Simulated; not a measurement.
# Nudged elastic band run: C2H8GeSi

The input (input.yaml):

```yaml
crystal:
  periodic: [false, false, false]
  atoms:
    - { symbol: C, position_ang: [-0.840917, 1.458449, -0.108134] }
    - { symbol: C, position_ang: [-0.177276, 0.295632, 0.005981] }
    - { symbol: Si, position_ang: [-0.120734, -0.621776, 1.64227] }
    - { symbol: Ge, position_ang: [0.756409, -0.465188, -1.55548] }
    - { symbol: H, position_ang: [-0.896682, 2.028577, -1.043994] }
    - { symbol: H, position_ang: [-1.372123, 1.912796, 0.737532] }
    - { symbol: H, position_ang: [1.296334, -0.780356, 2.106459] }
    - { symbol: H, position_ang: [-0.700066, -1.9972, 1.497148] }
    - { symbol: H, position_ang: [-0.898773, 0.13825, 2.675282] }
    - { symbol: H, position_ang: [1.840106, 0.517293, -2.069427] }
    - { symbol: H, position_ang: [-0.247532, -0.744954, -2.703368] }
    - { symbol: H, position_ang: [1.438254, -1.796823, -1.150369] }
basis:
  gaussian: { orbitals: def2-mTZVP }
hamiltonian:
  xc: pbe
  dispersion: d4
neb:
  order_check: false
  images: 5
  f_tol: 0.03
  max_iterations: 60
  final_atoms:
    - { symbol: C, position_ang: [-1.0787381, 1.27199298, -0.1802527] }
    - { symbol: C, position_ang: [-0.21932286, 0.25285712, -0.00522608] }
    - { symbol: Si, position_ang: [0.06091467, -0.48816636, 1.69767966] }
    - { symbol: Ge, position_ang: [0.75330085, -0.46474981, -1.55642616] }
    - { symbol: H, position_ang: [-1.26731392, 1.72918337, -1.15898334] }
    - { symbol: H, position_ang: [-1.64465, 1.71057521, 0.65128544] }
    - { symbol: H, position_ang: [1.5085503, -0.39639236, 2.07791154] }
    - { symbol: H, position_ang: [-0.31199486, -1.94067264, 1.70795981] }
    - { symbol: H, position_ang: [-0.76621303, 0.24258281, 2.71330905] }
    - { symbol: H, position_ang: [2.28359782, -0.34636806, -1.33568632] }
    - { symbol: H, position_ang: [0.34272661, 0.33857714, -2.81767176] }
    - { symbol: H, position_ang: [0.4161425, -1.9647194, -1.75999916] }
  initial_path:
    images:
      - { positions_ang: [[-0.840917, 1.458449, -0.108134], [-0.177276, 0.295632, 0.005981], [-0.120734, -0.621776, 1.64227], [0.756409, -0.465188, -1.55548], [-0.896682, 2.028577, -1.043994], [-1.372123, 1.912796, 0.737532], [1.296334, -0.780356, 2.106459], [-0.700066, -1.9972, 1.497148], [-0.898773, 0.13825, 2.675282], [1.840106, 0.517293, -2.069427], [-0.247532, -0.744954, -2.703368], [1.438254, -1.796823, -1.150369]] }
      - { positions_ang: [[-0.79896428, 1.49200926, -0.08171983], [-0.17448364, 0.33435003, 0.01186411], [-0.14479985, -0.60007968, 1.62155968], [0.76446558, -0.41341725, -1.5468761], [-0.86523498, 1.60634335, -1.07586143], [-1.33333819, 1.95770355, 0.76776773], [1.28277397, -0.78445674, 2.07750837], [-0.72764991, -1.94400908, 1.45057221], [-0.88931002, 0.15499314, 2.6808456], [1.83915435, 0.55926717, -2.03194704], [-0.2782169, -0.65509241, -2.68478801], [1.40260385, -1.76291134, -1.15502528]] }
      - { positions_ang: [[-0.75701155, 1.52556951, -0.05530566], [-0.17169127, 0.37306807, 0.01774722], [-0.1688657, -0.57838336, 1.60084935], [0.77252216, -0.36164649, -1.53827221], [-0.83378795, 1.1841097, -1.10772886], [-1.29455338, 2.0026111, 0.79800347], [1.26921394, -0.78855748, 2.04855774], [-0.75523382, -1.89081817, 1.40399642], [-0.87984704, 0.17173629, 2.6864092], [1.83820271, 0.60124133, -1.99446709], [-0.3089018, -0.56523082, -2.66620802], [1.36695371, -1.72899968, -1.15968156]] }
      - { positions_ang: [[-0.71505883, 1.55912977, -0.02889149], [-0.16889891, 0.4117861, 0.02363033], [-0.19293154, -0.55668704, 1.58013903], [0.78057874, -0.30987574, -1.52966831], [-0.80234093, 0.76187604, -1.1395963], [-1.25576856, 2.04751865, 0.8282392], [1.25565391, -0.79265822, 2.01960712], [-0.78281773, -1.83762725, 1.35742063], [-0.87038406, 0.18847943, 2.6919728], [1.83725106, 0.6432155, -1.95698713], [-0.3395867, -0.47536923, -2.64762804], [1.33130356, -1.69508802, -1.16433784]] }
      - { positions_ang: [[-0.83628525, 1.46341751, -0.07934523], [-0.1857069, 0.35880977, 0.01401152], [-0.10831614, -0.53384681, 1.61931924], [0.77148611, -0.36150043, -1.53858759], [-0.95733192, 1.08431182, -1.14605864], [-1.38539571, 1.93520417, 0.76925461], [1.33995271, -0.6605696, 2.03904192], [-0.62587677, -1.87197571, 1.47426702], [-0.83566038, 0.20651389, 2.69908488], [1.98603331, 0.31335432, -1.74988686], [-0.11214893, -0.20405377, -2.70430928], [1.02624987, -1.78496515, -1.36289161]] }
      - { positions_ang: [[-0.95751167, 1.36770524, -0.12979896], [-0.20251488, 0.30583345, 0.00439272], [-0.02370074, -0.51100659, 1.65849945], [0.76239348, -0.41312512, -1.54750688], [-1.11232292, 1.4067476, -1.15252099], [-1.51502285, 1.82288969, 0.71027003], [1.42425151, -0.52848098, 2.05847673], [-0.46893581, -1.90632418, 1.59111342], [-0.80093671, 0.22454835, 2.70619697], [2.13481556, -0.01650687, -1.54278659], [0.11528884, 0.06726168, -2.76099052], [0.72119619, -1.87484227, -1.56144539]] }
      - { positions_ang: [[-1.0787381, 1.27199298, -0.1802527], [-0.21932286, 0.25285712, -0.00522608], [0.06091467, -0.48816636, 1.69767966], [0.75330085, -0.46474981, -1.55642616], [-1.26731392, 1.72918337, -1.15898334], [-1.64465, 1.71057521, 0.65128544], [1.5085503, -0.39639236, 2.07791154], [-0.31199486, -1.94067264, 1.70795981], [-0.76621303, 0.24258281, 2.71330905], [2.28359782, -0.34636806, -1.33568632], [0.34272661, 0.33857714, -2.81767176], [0.4161425, -1.9647194, -1.75999916]] }
```

Run as:

```bash
$ dft run input.yaml --threads 2 --pin off --max-ram 3072MiB --backend cpu --events-out ev --progress --plain --runs-dir out
```

Output, in part (warnings, iteration lines, the closing report on the highest movable image, with atoms numbered from 0):

```
NEB end point (image 0): max|allowed force component| = 1.834e-2 eV/Å (the criterion of neb.relax_end_points is 1.000e-2)
NEB end point (image 6): max|allowed force component| = 1.076e-2 eV/Å (the criterion of neb.relax_end_points is 1.000e-2)
NEB iter   1: max|band force component| = 5.032e0 eV/Å  barrier→ = 4.4761 eV  barrier← = 4.5165 eV  Δτ_max = 0.2000 Å  (204 SCF iters)
NEB iter   2: max|band force component| = 3.611e0 eV/Å  barrier→ = 3.0116 eV  barrier← = 3.0520 eV  Δτ_max = 0.2000 Å  (169 SCF iters)
NEB iter   3: max|band force component| = 3.380e0 eV/Å  barrier→ = 1.8151 eV  barrier← = 1.8555 eV  Δτ_max = 0.2000 Å  (163 SCF iters)
NEB iter   4: max|band force component| = 5.981e0 eV/Å  barrier→ = 0.9601 eV  barrier← = 1.0005 eV  Δτ_max = 0.0987 Å  (158 SCF iters)
NEB iter   5: max|band force component| = 2.363e0 eV/Å  barrier→ = 0.4861 eV  barrier← = 0.5265 eV  Δτ_max = 0.1954 Å  (156 SCF iters)
NEB iter   6: max|band force component| = 9.988e-1 eV/Å  barrier→ = 0.1581 eV  barrier← = 0.1985 eV  Δτ_max = 0.1982 Å  (154 SCF iters)
NEB iter   7: max|band force component| = 1.105e0 eV/Å  barrier→ = 0.0828 eV  barrier← = 0.1232 eV  Δτ_max = 0.1996 Å  (150 SCF iters)
NEB iter   8: max|band force component| = 4.321e-1 eV/Å  barrier→ = 0.0054 eV  barrier← = 0.0458 eV  CI = image 2  Δτ_max = 0.1988 Å  (155 SCF iters)
NEB iter   9: max|band force component| = 4.836e-1 eV/Å  barrier→ = 0.0024 eV  barrier← = 0.0428 eV  CI = image 2  Δτ_max = 0.1009 Å  (155 SCF iters)
NEB iter  10: max|band force component| = 2.538e-1 eV/Å  barrier→ = -0.0004 eV  barrier← = 0.0400 eV  CI = image 1  Δτ_max = 0.0626 Å  (150 SCF iters)
NEB iter  11: max|band force component| = 1.691e-1 eV/Å  barrier→ = -0.0006 eV  barrier← = 0.0398 eV  CI = image 1  Δτ_max = 0.0592 Å  (151 SCF iters)
NEB iter  12: max|band force component| = 1.101e-1 eV/Å  barrier→ = -0.0001 eV  barrier← = 0.0403 eV  CI = image 1  Δτ_max = 0.0147 Å  (151 SCF iters)
NEB iter  13: max|band force component| = 8.163e-2 eV/Å  barrier→ = -0.0004 eV  barrier← = 0.0400 eV  CI = image 1  Δτ_max = 0.0319 Å  (147 SCF iters)
NEB iter  14: max|band force component| = 3.590e-2 eV/Å  barrier→ = -0.0003 eV  barrier← = 0.0401 eV  CI = image 1  Δτ_max = 0.0170 Å  (144 SCF iters)
NEB iter  15: max|band force component| = 1.306e-2 eV/Å  barrier→ = -0.0002 eV  barrier← = 0.0402 eV  CI = image 1  Δτ_max = 0.0000 Å  (283 SCF iters)
Total energy: -66583.90129705 eV, -2446.9132404774 hartree
Atom 0 at    -0.860613     1.449160    -0.116462 Å, force     0.002007    -0.004153    -0.001759 eV/Å
Atom 1 at    -0.181522     0.295904     0.005914 Å, force     0.001580    -0.003919     0.005497 eV/Å
Atom 2 at    -0.113219    -0.616708     1.644836 Å, force     0.002683     0.002530    -0.001625 eV/Å
Atom 3 at     0.763717    -0.462164    -1.550627 Å, force    -0.004822     0.000604     0.001806 eV/Å
Atom 4 at    -0.924802     2.009009    -1.057652 Å, force    -0.002855     0.003769    -0.000957 eV/Å
Atom 5 at    -1.396809     1.904269     0.725506 Å, force     0.000645    -0.000045    -0.002359 eV/Å
Atom 6 at     1.307559    -0.782751     2.094372 Å, force    -0.000926     0.000590     0.000969 eV/Å
Atom 7 at    -0.700347    -1.989378     1.506479 Å, force     0.000763    -0.000337    -0.000223 eV/Å
Atom 8 at    -0.877019     0.145600     2.686649 Å, force    -0.000501     0.000010    -0.000887 eV/Å
Atom 9 at     1.873899     0.507403    -2.031387 Å, force     0.001219    -0.000834     0.001728 eV/Å
Atom 10 at    -0.228376    -0.703493    -2.717292 Å, force     0.000384     0.002284    -0.000673 eV/Å
Atom 11 at     1.414531    -1.812151    -1.156437 Å, force    -0.000178    -0.000500    -0.001517 eV/Å
Dipole moment:    -0.070242     0.135752    -0.045391 e Å
```

The forces met the threshold. The highest image is an end point: on this band no image between the ends rises above it.

Final band:

```csv
image,path coordinate (Å),energy (eV)
0,0.00,0.000
1,0.10,0.000
2,0.56,-0.006
3,1.03,-0.017
4,1.49,-0.029
5,1.95,-0.038
6,2.42,-0.040
```

Time of the run: 2.6 min on 2 threads of Intel(R) Xeon(R) Platinum 8375C CPU @ 2.90GHz (Ice Lake) (shared host), peak memory 0.19 GiB.
